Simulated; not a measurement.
Reaction (redistribution): `F[SiH2]N[SiH2]Cl` + `[CH3][AlH][CH2]F` → `[CH3][AlH][SiH2]F` + `FCN[SiH2]Cl`

Program: an electronic-structure code. Geometries: PBE0-D4/def2-TZVP. ΔE: electronic, gas phase. CCSD(T)/CBS adds triple-zeta CCSD(T) − MP2 to the extrapolated MP2 energy (def2 sets, frozen cores). DFT in def2-TZVPP. Each species was taken in one conformer, which may not be the lowest.

**Question.** Is it downhill or uphill in electronic energy at CCSD(T)/CBS, and by how much? (An estimate is asked.)

**Answer.** Computed: Uphill: ΔE = +1.05 eV.

**Question.** What do these levels give: LDA (SPW92), r2SCAN-D4, r2SCANh-D4, ωB97X-V, B2PLYP, PBE, BLYP, BHLYP, RPA@PBE/def2-TZVPP, HF/def2-QZVPP, MP2/def2-QZVPP, CCSD/CBS(def2)? (An estimate is asked.)

**Answer.** The calculation gave: LDA (SPW92) 0.79, r2SCAN-D4 0.98, r2SCANh-D4 0.99, ωB97X-V 0.96, B2PLYP 1.04, PBE 0.80, BLYP 0.94, BHLYP 1.03, RPA@PBE/def2-TZVPP 0.98, HF/def2-QZVPP 1.06, MP2/def2-QZVPP 1.15, CCSD/CBS(def2) 1.06 eV.

Largest T1 diagnostic among the species: 0.011.

At CCSD(T), def2-SVP lies −0.21 eV from the extrapolated value and def2-TZVPP −0.04 eV. From BLYP to BHLYP (50 % exact exchange), in def2-TZVPP and without D4, ΔE moves by +0.09 eV. Leaving LDA and LC-ωPBE aside and taking each functional with its dispersion term where it has one, the values, not all of them listed here, spread over 0.27 eV, from PBE-D4 to ωB97M-V.

Wall times of runs on species here (10 atoms): PBE-D4/def2-TZVPP single point (4 runs), 2.2 to 3.2 s each; r2SCANh-D4/def2-TZVPP single point (4 runs), 2.2 to 7 s each; wB97M-V/def2-TZVPP single point (4 runs), 10 to 15 s each; PBE0-D4/def2-TZVP vibrational analysis (4 runs), 76 s to 2.4 min each. They ran on 2 to 4 threads of Arm Neoverse V1 or Arm Neoverse V2 (where recorded). Some hosts were shared, so the times are rough. The program was a development build.
